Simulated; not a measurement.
C$_{5}$H$_{11}$N$_{2}$, charge -1, singlet, at a GFN2-xTB geometry (a state made from the parent by changing its charge) (a gas-phase anion, which may not be bound at this level); R2SCAN/STO-3G run with an electronic-structure code.

Input for the program:
Input:
```yaml
crystal:
  periodic: [false, false, false]
  atoms:
    - {symbol: C, position_ang: [2.54633656, 0.34613736, 0.04126230]}
    - {symbol: C, position_ang: [1.01659727, 0.59806744, -0.13674803]}
    - {symbol: N, position_ang: [0.45094667, 1.49651782, -0.70529373]}
    - {symbol: N, position_ang: [0.36602343, -0.57276357, 0.63718732]}
    - {symbol: C, position_ang: [-1.03838185, -0.79589937, 0.39669959]}
    - {symbol: C, position_ang: [-1.80856950, 0.44788034, 0.83386891]}
    - {symbol: C, position_ang: [-1.35572873, -1.09781319, -1.08108936]}
    - {symbol: H, position_ang: [2.78656341, 0.17722451, 1.09263820]}
    - {symbol: H, position_ang: [2.86783606, -0.52840364, -0.53383155]}
    - {symbol: H, position_ang: [3.09633348, 1.21632692, -0.31724544]}
    - {symbol: H, position_ang: [0.89088290, -1.42013345, 0.42737675]}
    - {symbol: H, position_ang: [-1.36062988, -1.67035360, 1.00641352]}
    - {symbol: H, position_ang: [-1.35494912, 1.27273857, 0.27573907]}
    - {symbol: H, position_ang: [-1.67252320, 0.62004679, 1.89963496]}
    - {symbol: H, position_ang: [-2.87248598, 0.35556613, 0.61307309]}
    - {symbol: H, position_ang: [-2.42631140, -1.23372109, -1.23984936]}
    - {symbol: H, position_ang: [-1.00079041, -0.24767044, -1.65952531]}
    - {symbol: H, position_ang: [-0.83423889, -1.99813603, -1.41163928]}
basis:
  gaussian:
    orbitals: STO-3G
hamiltonian:
  xc: r2scan
total_charge: -1
accuracy: high
```

What does the program print? Leave out banner, timings and long lists.


```
Functional definition: r2SCAN
1086 factors; integrals over basis functions are off by at most 4.0e-9 eV
mean field evaluation 1: about -8225.9457 eV, gradient 4.5e1 eV
mean field evaluation 2: about -8191.3098 eV, gradient 1.2e2 eV
mean field evaluation 4: about -8231.9735 eV, gradient 6.2e0 eV
mean field evaluation 8: about -8231.9082 eV, gradient 5.4e-2 eV
mean field evaluation 16: about -8231.9082 eV, gradient 1.1e-5 eV
mean field -8231.90819386 eV, -302.5170463365 hartree, gradient 6.6e-8 eV, S^2 0.000000; 0 other end points of the search recorded, 0 dependent functions left out
reference -8231.90819446 eV, -302.5170463587 hartree; 28, 28 occupied and 18, 18 virtual orbitals, 1086 factors
Total energy: -8231.90819446 eV, -302.5170463587 hartree
```
